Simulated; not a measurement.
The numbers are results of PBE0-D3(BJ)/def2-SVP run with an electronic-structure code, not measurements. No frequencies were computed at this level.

Input:
```yaml
crystal:
  periodic: [false, false, false]
  atoms:
    - { symbol: C, position_ang: [2.689857, 1.086755, 0.417489] }
    - { symbol: C, position_ang: [2.894076, -0.219619, 0.053323] }
    - { symbol: N, position_ang: [1.684891, -0.803213, -0.126884] }
    - { symbol: C, position_ang: [0.692786, 0.104296, 0.114635] }
    - { symbol: C, position_ang: [-0.695736, -0.22107, 0.004538] }
    - { symbol: C, position_ang: [-1.780669, 0.58701, 0.216884] }
    - { symbol: C, position_ang: [-3.011604, -0.069129, 0.016007] }
    - { symbol: C, position_ang: [-2.866772, -1.368198, -0.346914] }
    - { symbol: S, position_ang: [-1.211428, -1.824883, -0.452877] }
    - { symbol: C, position_ang: [1.304014, 1.297766, 0.458078] }
    - { symbol: H, position_ang: [3.449073, 1.812499, 0.631558] }
    - { symbol: H, position_ang: [3.80639, -0.76471, -0.087481] }
    - { symbol: H, position_ang: [1.523858, -1.759445, -0.397628] }
    - { symbol: H, position_ang: [-1.694507, 1.617682, 0.507532] }
    - { symbol: H, position_ang: [-3.96767, 0.408507, 0.137278] }
    - { symbol: H, position_ang: [-3.622486, -2.096871, -0.561762] }
    - { symbol: H, position_ang: [0.805932, 2.212626, 0.70832] }
basis:
  gaussian: { orbitals: def2-svp }
hamiltonian:
  xc: pbe0
  dispersion: d3bj
relax:
  max_steps: 150
```

Output:

```
Functional definition: PBE0
2063 factors; integrals over basis functions are off by at most 3.9e-4 eV
mean field evaluation 1: about -20695.5040 eV, gradient 7.1e1 eV
mean field evaluation 2: about -20682.9413 eV, gradient 9.9e1 eV
mean field evaluation 4: about -20708.8454 eV, gradient 9.5e0 eV
mean field evaluation 8: about -20709.1549 eV, gradient 1.0e-1 eV
mean field evaluation 16: about -20709.1550 eV, gradient 9.7e-5 eV
mean field -20709.15497741 eV, -761.0474082503 hartree, gradient 1.8e-5 eV, S^2 0.000000; 0 other end points of the search recorded, 0 dependent functions left out
reference -20709.15500769 eV, -761.0474093630 hartree; 39, 39 occupied and 140, 140 virtual orbitals, 2063 factors
relax step   1: F+E_penalty+E_count = -20709.63442895 eV  Δ(F+E_penalty+E_count) = +0.000e0 eV  max|allowed force component| = 5.733e-1 eV/Å  Δτ_max = 0.0000 Å  (30 SCF iters, accepted)
these checks for a lower state are left out or cut short: starts, cluster_reference, orbital_swaps, neighbouring_geometries, increment
2063 factors; integrals over basis functions are off by at most 4.0e-4 eV
mean field -20709.21351181 eV, -761.0495593500 hartree, gradient 1.5e-5 eV, S^2 0.000000; 0 other end points of the search recorded, 0 dependent functions left out
reference -20709.21354241 eV, -761.0495604743 hartree; 39, 39 occupied and 140, 140 virtual orbitals, 2063 factors
relax step   2: F+E_penalty+E_count = -20709.69206641 eV  Δ(F+E_penalty+E_count) = -5.764e-2 eV  max|allowed force component| = 2.568e-1 eV/Å  Δτ_max = 0.0378 Å  (33 SCF iters, accepted)
these checks for a lower state are left out or cut short: starts, cluster_reference, orbital_swaps, neighbouring_geometries, increment
2063 factors; integrals over basis functions are off by at most 4.0e-4 eV
mean field evaluation 32: about -20709.2179 eV, gradient 1.5e-5 eV
mean field -20709.21792979 eV, -761.0497217079 hartree, gradient 1.5e-5 eV, S^2 0.000000; 0 other end points of the search recorded, 0 dependent functions left out
reference -20709.21796048 eV, -761.0497228354 hartree; 39, 39 occupied and 140, 140 virtual orbitals, 2063 factors
relax step   3: F+E_penalty+E_count = -20709.69641279 eV  Δ(F+E_penalty+E_count) = -4.346e-3 eV  max|allowed force component| = 9.254e-2 eV/Å  Δτ_max = 0.0096 Å  (34 SCF iters, accepted)
these checks for a lower state are left out or cut short: starts, cluster_reference, orbital_swaps, neighbouring_geometries, increment
2063 factors; integrals over basis functions are off by at most 4.0e-4 eV
mean field -20709.21822154 eV, -761.0497324292 hartree, gradient 1.8e-5 eV, S^2 0.000000; 0 other end points of the search recorded, 0 dependent functions left out
reference -20709.21825222 eV, -761.0497335567 hartree; 39, 39 occupied and 140, 140 virtual orbitals, 2063 factors
relax step   4: F+E_penalty+E_count = -20709.69669976 eV  Δ(F+E_penalty+E_count) = -2.870e-4 eV  max|allowed force component| = 3.430e-2 eV/Å  Δτ_max = 0.0020 Å  (26 SCF iters, accepted)
these checks for a lower state are left out or cut short: starts, cluster_reference, orbital_swaps, neighbouring_geometries, increment
2063 factors; integrals over basis functions are off by at most 4.0e-4 eV
mean field -20709.21827560 eV, -761.0497344160 hartree, gradient 1.1e-5 eV, S^2 0.000000; 0 other end points of the search recorded, 0 dependent functions left out
reference -20709.21830627 eV, -761.0497355432 hartree; 39, 39 occupied and 140, 140 virtual orbitals, 2063 factors
relax step   5: F+E_penalty+E_count = -20709.69678011 eV  Δ(F+E_penalty+E_count) = -8.035e-5 eV  max|allowed force component| = 7.867e-3 eV/Å  Δτ_max = 0.0021 Å  (26 SCF iters, accepted)
2063 factors; integrals over basis functions are off by at most 4.0e-4 eV
mean field evaluation 64: about -20709.2183 eV, gradient 8.4e-5 eV
mean field -20709.21827560 eV, -761.0497344160 hartree, gradient 1.1e-5 eV, S^2 0.000000; 1 other end points of the search recorded, 0 dependent functions left out
reference -20709.21830627 eV, -761.0497355432 hartree; 39, 39 occupied and 140, 140 virtual orbitals, 2063 factors
Total energy: -20709.69681079 eV, -761.0673202597 hartree
Atom 0 at     2.713124     1.093895     0.419820 Å, force    -0.000696     0.000236    -0.000199 eV/Å
Atom 1 at     2.921309    -0.221184     0.053241 Å, force     0.001419    -0.000060     0.000231 eV/Å
Atom 2 at     1.700584    -0.801832    -0.126280 Å, force    -0.007867     0.001310     0.000166 eV/Å
Atom 3 at     0.698731     0.104773     0.114849 Å, force    -0.001593    -0.001212    -0.000422 eV/Å
Atom 4 at    -0.705192    -0.225606     0.003139 Å, force     0.005588     0.007476     0.002204 eV/Å
Atom 5 at    -1.796803     0.590339     0.217600 Å, force    -0.001751    -0.002772    -0.000649 eV/Å
Atom 6 at    -3.036584    -0.071320     0.015073 Å, force     0.002158     0.000105    -0.000220 eV/Å
Atom 7 at    -2.888452    -1.382500    -0.351238 Å, force    -0.002564     0.000525     0.000344 eV/Å
Atom 8 at    -1.228012    -1.817763    -0.451078 Å, force    -0.001453    -0.003039    -0.001035 eV/Å
Atom 9 at     1.313579     1.302711     0.459580 Å, force     0.002110     0.000716     0.000430 eV/Å
Atom 10 at     3.488399     1.825898     0.635872 Å, force    -0.001266    -0.000833    -0.000281 eV/Å
Atom 11 at     3.840917    -0.783041    -0.092177 Å, force    -0.001670     0.000046     0.000013 eV/Å
Atom 12 at     1.551122    -1.763773    -0.398465 Å, force     0.005971     0.000148     0.000100 eV/Å
Atom 13 at    -1.702575     1.635678     0.512475 Å, force     0.000451    -0.001755    -0.000491 eV/Å
Atom 14 at    -4.009053     0.407726     0.136521 Å, force     0.000520    -0.001558    -0.000442 eV/Å
Atom 15 at    -3.658704    -2.120343    -0.568871 Å, force     0.000114     0.002188     0.000652 eV/Å
Atom 16 at     0.797616     2.226344     0.712035 Å, force     0.000529    -0.001522    -0.000403 eV/Å
Dipole moment:     0.007546    -0.230016    -0.064499 e Å
```

Cost: roughly 2.9 core-minutes.
